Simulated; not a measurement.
Rn28+, configuration [Kr] 4d10 4f12.

All-electron calculation, scalar-relativistic Kohn-Sham, SCAN, spin-unpolarised, spherical densities, finite nucleus; meta-GGA in the generalised Kohn-Sham scheme; Fermi nuclear charge, rms radius 5.6915 fm. Program: a radial shooting solver on a logarithmic mesh with Libxc functionals.

Energy parts (hartree):
| part | energy |
|---|---|
| total | -23193.0094 |
| kinetic | 26621.2448 |
| electron-nucleus | -56393.9778 |
| Hartree | 6968.9909 |
| exchange-correlation | -389.2674 |

Orbitals (lengths in bohr, moments of r in powers of bohr):
| orbital | occ. | eigenvalue (hartree) | <r^2> |
|---|---|---|---|
| 1s | 2 | -3656.799 | 0.0003153 |
| 2s | 2 | -691.9973 | 0.004746 |
| 2p | 6 | -591.4811 | 0.004115 |
| 3s | 2 | -192.6370 | 0.03033 |
| 3p | 6 | -164.0445 | 0.03180 |
| 3d | 10 | -136.6330 | 0.02639 |
| 4s | 2 | -67.69329 | 0.1392 |
| 4p | 6 | -58.11355 | 0.1579 |
| 4d | 10 | -47.59052 | 0.1695 |
| 4f | 12 | -36.28435 | 0.1641 |

The highest occupied level is 4f at -987.35 eV. The electron density at the nucleus is 4.086e+06 e/bohr^3 (large components only). The density falls to 0.001 e/bohr^3 at r = 1.21 bohr. Summed over all electrons, <r^2> = 5.440 bohr^2, which gives a Langevin (diamagnetic) susceptibility term of -4.31 x 10^-6 cm^3/mol. For comparison, the ionisation energy in NIST's Atomic Spectra Database is 980 eV (theoretical). In exact Kohn-Sham theory the highest level is minus the ionisation energy, but local and semilocal functionals leave it too shallow, through self-interaction and a potential that decays too fast; potentials with the right tail come closer.

Beside tabulated values, note that spin-unpolarised runs miss the spin-polarisation part of the exchange energy of open shells, and scalar-relativistic runs lack spin-orbit coupling.

The run behind this took 0.11 s on one thread (processor not recorded).
